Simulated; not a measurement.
Lr, 103 electrons, occupied as [Rn] 5f14 7s2 6d1 (not the ground configuration). Calculated with a radial shooting solver on a logarithmic mesh with Libxc functionals: Dirac Kohn-Sham, LDA (Slater exchange, VWN5 correlation), spin-unpolarised, spherical densities, point nucleus; open shells are shared between the two j in proportion to 2j + 1.

Unscreened Slater integrals over Kohn-Sham orbitals (cm^-1). Large and small components are both included.

integral          value
F0(6d5/2,6d5/2)   59322
F2(6d5/2,6d5/2)   28308
F4(6d5/2,6d5/2)   17896
F0(6d5/2,6d3/2)   63037
F2(6d5/2,6d3/2)   30150
G2(6d5/2,6d3/2)   30001
G4(6d5/2,6d3/2)   19048
F0(6d5/2,7s1/2)   57961
G2(6d5/2,7s1/2)   25732
F0(6d5/2,5f7/2)   80531
F2(6d5/2,5f7/2)   18685
F4(6d5/2,5f7/2)  8769.6
G1(6d5/2,5f7/2)  8861.2
G3(6d5/2,5f7/2)  6543.9
G5(6d5/2,5f7/2)  4892.9
F0(6d3/2,6d3/2)   67427
F2(6d3/2,6d3/2)   32752
F0(6d3/2,7s1/2)   61085
G2(6d3/2,7s1/2)   25442
F0(6d3/2,5f7/2)   89750
F2(6d3/2,5f7/2)   23422
G3(6d3/2,5f7/2)  8952.8
G5(6d3/2,5f7/2)  6664.8
F0(7s1/2,7s1/2)   57559
F0(7s1/2,5f7/2)   73829
G3(7s1/2,5f7/2)  3442.4
F0(5f7/2,5f7/2)  197710
F2(5f7/2,5f7/2)   97214
F4(5f7/2,5f7/2)   63366
F6(5f7/2,5f7/2)   46518

The run behind this took 0.33 s on one thread (processor not recorded).
